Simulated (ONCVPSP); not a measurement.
**How hard is this F ONCV potential?**

* Element: F (Z = 9)
* Generator: ONCVPSP 4.0.1
* Type: optimised norm-conserving Vanderbilt (ONCV)
* Functional: PBE
* Relativity: scalar-relativistic
* Frozen core: [He]
* Valence charge: 7
* Reference configuration: 2s2 2p5
* Partial waves: 2s: rc 0.80 bohr, ncon 4, nbas 8, qcut 8.1 1/bohr, 2 projectors, debl 3.6 Ha; 2p: rc 1.25 bohr, ncon 3, nbas 7, qcut 12.8 1/bohr, 2 projectors, debl 1.7 Ha; d scattering state at 0.13 Ha: rc 0.95 bohr, ncon 3, nbas 7, qcut 9.8 1/bohr, 2 projectors, debl 3.9 Ha
* Local potential: polynomial inside 0.70 bohr (lpopt 5, dvloc0 4 Ha)
* Core correction: Teter function, fcfact 5.5, rcfact 1.6

Q: For each optimised wave give the share of its norm inside rc, the residual kinetic energy above qcut (Ha) and the cutoffs (Ha) for errors of 10, 1, 0.1 and 0.01 mHa per electron.

A:

```csv
wave,norm inside rc,residual KE,10 mHa,1 mHa,0.1 mHa,0.01 mHa
2s,0.379,5.8e-03,28.5,133.9,262.1,311.2
s projector 2,0.052,2.2e-03,21.9,38.0,128.5,333.5
2p,0.678,1.9e-08,37.3,48.6,58.1,66.0
p projector 2,0.159,3.7e-08,36.7,49.1,59.2,67.2
d projector 1,0.000,9.5e-09,0.3,0.6,2.8,10.0
d projector 2,0.098,1.4e-04,23.8,37.5,49.7,90.8
```

The occupied waves need 134 Ha and 262 Ha for 1 and 0.1 mHa. Rows with under 1 % of the norm inside rc give no meaningful cutoff. Its largest configuration-test error is +427 meV.

Run time: the ONCVPSP run behind this took 3 s (wall time) on one thread (processor not recorded).
